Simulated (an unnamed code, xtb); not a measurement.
Final energies of C4H7Cl (drawn as CC/C=C\Cl), multiplicity 1 in kcal/mol relative to the start "force-field geometry of the drawing", each level at its own relaxed geometry (xtb for GFN2-xTB, else the unnamed code in def2-TZVP; the unnamed code runs restricted). An optimiser finds the nearest stationary point, so a lower structure may exist.

The structure taken as zero, at PBE0-D3(BJ)/def2-TZVP:

```xyz
12

C     -1.5746    -0.0979     0.4433
C     -0.4233     0.5137    -0.3481
C      0.7279    -0.4211    -0.4731
C      1.9613    -0.2494    -0.0230
Cl     2.5034     1.1597     0.8141
H     -1.2640    -0.3288     1.4645
H     -1.9227    -1.0260    -0.0173
H     -2.4214     0.5896     0.4925
H     -0.7752     0.7727    -1.3536
H     -0.0951     1.4432     0.1209
H      0.5411    -1.3684    -0.9754
H      2.7425    -0.9872    -0.1451
```
Charge 0, spin multiplicity 1.

```tsv
start	ends at PBE0-D3(BJ) as	GFN2-xTB	PBE0-D3(BJ)
force-field geometry of the drawing	same bonds (C1)	0.0	0.0
torsions set: C1-C2-C3-C4 = 0 deg, H6-C1-C2-C3 = 120 deg	same bonds (Cs); against the zero: another conformation, C–C–C–C torsions 0° against 118°	2.8	3.3
```
